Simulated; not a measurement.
Gas-phase electronic energies from the program, PBE0-D4/def2-TZVP geometries. CCSD(T)/CBS adds triple-zeta CCSD(T) − MP2 to the extrapolated MP2 energy (def2 sets, frozen cores). This one scheme is used for every species. Functionals use def2-TZVPP. def2 core potentials past Kr. For In outer-core shells are correlated without core-valence functions, which leaves a few kJ/mol of doubt a bond. Scalar relativity is left out up to krypton. Each species was taken in one conformer, which may not be the lowest.

`[OH][InH][ZnH]` + `N[SiH3]` → `[OH][InH][NH][SiH3]` + `[ZnH2]`  (cleavage of the In–Zn bond)

`[OH][InH][ZnH]`:

Cartesian coordinates in Å:
```
O -0.470 1.748 -0.497
In 0.489 0.235 0.409
Zn -0.510 -2.034 -0.332
H -0.131 2.611 -0.250
H 1.737 0.840 1.454
H -1.116 -3.401 -0.783
```

`N[SiH3]`:

```xyz
7

N    -0.905    0.473   -0.308
Si    0.610   -0.200    0.151
H    -1.546    0.788    0.403
H    -1.406    0.085   -1.090
H     1.241    0.722    1.130
H     0.559   -1.553    0.784
H     1.447   -0.315   -1.070
```

`[OH][InH][NH][SiH3]`:

```xyz
10

O     2.589   -0.544   -1.709
In    1.288   -0.932   -0.261
N    -0.209    0.433   -0.207
Si   -1.541    0.483    0.874
H     2.374    0.237   -2.222
H     1.492   -2.267    0.755
H    -0.155    1.163   -0.903
H    -1.393   -0.680    1.793
H    -1.585    1.730    1.693
H    -2.860    0.377    0.186
```

`[ZnH2]`:

Cartesian coordinates in Å:
```
Zn 0.000 0.000 0.000
H -1.081 -0.006 -1.103
H 1.081 0.006 1.103
```

**Question.** Is it downhill or uphill in electronic energy at CCSD(T)/CBS, and by how much? (Estimate.)

**Answer.** The calculation gave: Uphill: ΔE = +41.8 kJ/mol.

**Question.** What do these levels give: LDA (SPW92), revPBE-D4, B2PLYP, CAM-B3LYP, RPA@PBE/def2-TZVPP, HF/CBS(def2)? (Best estimate.)

**Answer.** Computed: LDA (SPW92) 49.9, revPBE-D4 48.4, B2PLYP 47.6, CAM-B3LYP 48.7, RPA@PBE/def2-TZVPP 31.4, HF/CBS(def2) 53.9 kJ/mol.

**Question.** What do rigid-rotor, harmonic-oscillator terms from PBE0-D4/def2-TZVP frequencies (298.15 K, 1 bar) make of the CCSD(T)/CBS value? (An estimate is asked.)

**Answer.** The program gave: ΔZPE = -11.2 kJ/mol, ΔH = +31.5 kJ/mol, ΔS = -27 J/(mol·K), ΔG = +39.5 kJ/mol.

Largest T1 diagnostic among the species: 0.017.

From r2SCAN to r2SCAN0 (25 % exact exchange), in def2-TZVPP and without D4, ΔE moves by +4.8 kJ/mol. In def2-TZVPP, CCSD(T) changes the Hartree–Fock value by −18.5 kJ/mol (the triples alone add −3.9 kJ/mol) and MP2 by −20.4 kJ/mol.

Wall times of runs on species here (3 to 10 atoms): revPBE-D4/def2-TZVPP single point (4 runs), 0.55 to 2.2 s each on 2 to 4 threads; PBE-D4/def2-TZVPP single point (4 runs), 0.65 to 2.6 s each on 2 to 4 threads; PBE0-D4/def2-TZVPP single point (4 runs), 0.6 to 3 s each on 2 to 4 threads; PBE0-D4/def2-TZVP relaxation (4 runs), 3.4 to 26 s each on 2 to 4 threads; PBE0-D4/def2-TZVP vibrational analysis (4 runs), 9 s to 2.3 min each on 2 to 4 threads; CCSD(T)/def2-TZVPP single point (2 runs), 3.6 s to 1.7 min each on 4 threads. They ran on various Arm Neoverse and Intel Xeon processors (where recorded). Some hosts were shared with other jobs. The program was a development build.
